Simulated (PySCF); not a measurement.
Ga(H)2(OH)(OH2) (GaH5O2), SMILES O.[GaH2][OH] (of its parts, which are bonded in the computed structure), neutral, multiplicity 1. Geometry: B3LYP-D3(BJ)/def2-SVP.

Calculation: B3LYP-D3(BJ)/def2-SVP in PySCF.

Harmonic wavenumbers (cm⁻¹): 219, 266, 316, 409, 434, 484, 613, 626, 686, 743, 788, 914, 1603, 1964, 1965, 3371, 3825, 3858. Rotational constants (GHz): 8.984, 6.740, 4.182; symmetry number 1.

Q: Work out the zero-point energy and the ideal-gas rigid-rotor harmonic-oscillator thermochemistry at 298.15 K and 1 atm.

A: ZPE = ½ Σ hcν = ½ × 23085 cm⁻¹ = 33.00 kcal/mol. H − E(el) = 37.17 kcal/mol. Entropy in cal/(mol K): translation 39.91, rotation 24.65, vibration 9.17, total 73.74. G − E(el) = 15.18 kcal/mol. Cp = 22.09 cal/(mol K).
